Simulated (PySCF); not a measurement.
C2H6F2Ge

The system: C2H6F2Ge, a small molecule; neutral, singlet. The structure, one conformer, was relaxed in the gas phase by PBE0-D3(BJ)/def2-SVP. No frequency run checks that it is a minimum.

SMILES: [CH3][Ge]([CH3])([F])[F]

```xyz
11

Ge   -0.205   -0.562   -0.026
C    -0.724    0.716   -1.368
F     0.491   -1.932   -0.842
F    -1.656   -1.201    0.690
C     0.981   -0.054    1.402
H     0.161    1.087   -1.903
H    -1.248    1.564   -0.904
H    -1.399    0.230   -2.087
H     1.981    0.168    1.005
H     1.056   -0.881    2.122
H     0.594    0.836    1.919
```
Atoms count from 1 in this order.

Shieldings: GIAO PBE0/pcSseg-2. Shifts are against computed references at the same level: C TMS (σ 184.1 ppm), H TMS (σ 31.24 ppm). Core levels by delta-SCF with SCAN, pcX-2 on the ionised atom and pcseg-1 elsewhere, spin-free X2C; from the vacuum level, for chosen atoms.

Q: Give the NMR and core-level values of the distinct atoms.

A: 
```json
{"atoms": "Ge1", "bonded to": "2 C + 2 F", "σ (ppm)": "1216.1", "δ (ppm)": "-", "core level (eV)": "-"}
{"atoms": "C2", "bonded to": "1 Ge + 3 H", "σ (ppm)": "184.8", "δ (ppm)": "-0.6", "core level (eV)": "1s 291.01"}
{"atoms": "F3", "bonded to": "1 Ge", "σ (ppm)": "340.7", "δ (ppm)": "-", "core level (eV)": "1s 691.26"}
{"atoms": "F4", "bonded to": "1 Ge", "σ (ppm)": "340.2", "δ (ppm)": "-", "core level (eV)": "1s 691.26"}
{"atoms": "C5", "bonded to": "1 Ge + 3 H", "σ (ppm)": "184.7", "δ (ppm)": "-0.6", "core level (eV)": "1s 291.01"}
{"atoms": "H6 H7 H8", "bonded to": "1 C", "σ (ppm)": "30.68", "δ (ppm)": "0.56", "core level (eV)": "-"}
{"atoms": "H9 H10 H11", "bonded to": "1 C", "σ (ppm)": "30.67", "δ (ppm)": "0.57", "core level (eV)": "-"}
```

Values are those of this one static structure, with the three H of a rotating XH3 group averaged; atoms that internal rotation interchanges would show their mean in an NMR spectrum.

Q: By CAM-B3LYP/def2-SVPD (TDDFT singlets, Tamm-Dancoff triplets, ionisation by delta-SCF), where does absorption start, and what does vertical ionisation take?

A: The lowest singlet lies at 8.25 eV (f 0.195), the lowest triplet at 7.74 eV; vertical ionisation takes 11.42 eV.

Shieldings and excitations lack spin-orbit coupling, which matters at and next to atoms heavier than Zn.

The 3 runs behind this took 81 s in all, one thread each of Arm Neoverse V2 on a shared host, launched as `OMP_NUM_THREADS=1 python cluster_run.py task.json out`.
